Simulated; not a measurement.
The numbers below are computed, except where a source is named.
Delta-SCF ionisation energy (eV) across the periodic table, ions of charge +1 in their NIST ground configurations, period by period with the f blocks last; some elements are not shown. Level of theory: scalar-relativistic Kohn-Sham, r2SCAN, spin-polarised, spherical densities, finite nucleus; open shells are filled with parallel spins first (spin-orbit coupling, left out, can overturn this in heavy ions); meta-GGA in the generalised Kohn-Sham scheme; Fermi nuclear charge, rms radius of each element as measured or else 0.836 A^(1/3) + 0.57 fm (a radial shooting solver on a logarithmic mesh with Libxc functionals).

Li 75.695  Be 18.194  B 24.267  C 24.319  N 30.381  O 36.322  F 34.052  Ne 41.402
Mg 15.047  Al 18.412  Si 16.183  P 20.057  S 23.842  Cl 23.308  Ar 27.783
K 32.092  Ca 11.720  Sc 12.970  Ti 13.917  V 15.798  Cr 17.376  Mn 16.156  Fe 16.709  Co 17.470  Ni 19.293  Cu 21.032  Zn 18.543  Ga 20.525  Ge 15.685  As 18.856  Se 21.792  Br 21.030  Kr 24.569
Rb 27.812  Sr 10.870  Zr 13.339  Nb 14.953  Mo 16.710  Tc 15.516  Ru 16.200  Rh 18.239  Pd 20.181  Ag 22.060  Cd 17.115  In 18.702  Sn 14.120  Sb 16.761  Te 19.152  I 18.383  Xe 21.234
Cs 23.814  Ba 9.813  Lu 13.694  Hf 14.610  Ta 15.675  W 16.541  Re 17.311  Os 17.779  Ir 18.163  Pt 19.404  Au 21.161  Hg 19.091  Tl 20.383  Pb 13.517  Bi 15.995  Po 18.173  At 17.255  Rn 19.875
Fr 22.196  Ra 9.974  Lr 14.219  Rf 13.788  Db 15.619  Sg 16.182  Bh 16.706  Hs 17.205
La 11.030  Ce 9.764  Pr 10.617  Nd 10.797  Pm 10.965  Sm 11.126  Eu 11.283  Gd 12.422  Tb 11.550  Dy 11.670  Ho 11.790  Er 11.910  Tm 12.033  Yb 12.158
Ac 11.323  Th 11.471  Pa 12.110  U 10.641  Np 9.688  Pu 11.776  Am 11.931  Cm 12.231  Bk 12.182  Cf 12.298  Es 12.414  Fm 12.532  Md 12.652  No 12.777

Open shells are spherical and high-spin; term and fine-structure splittings are not resolved. Spin-orbit splitting is averaged out at the scalar-relativistic level.

Run times: 208 timed runs behind this took 0.02 to 2.5 s of wall time each (median 0.15 s), on one thread (processor not recorded).
